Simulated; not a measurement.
Input:

Input:
```yaml
crystal:
  periodic: [false, false, false]
  atoms:
    - {symbol: Zn, position_ang: [-0.00000000, -0.00000000, -0.04961585]}
    - {symbol: H, position_ang: [0.00000000, 0.00000000, 1.48847542]}
basis:
  gaussian:
    orbitals: def2-TZVPP
hamiltonian:
  xc: pbe
total_charge: 1
magnetization: {spin_polarized: false}
correlation: {method: rpa, electrons: outside_noble_gas}
```

Problem. Predict the final energy.

Solution. -1778.65662 Eh (RPA@PBE/def2-TZVPP). The basis has 78 functions.
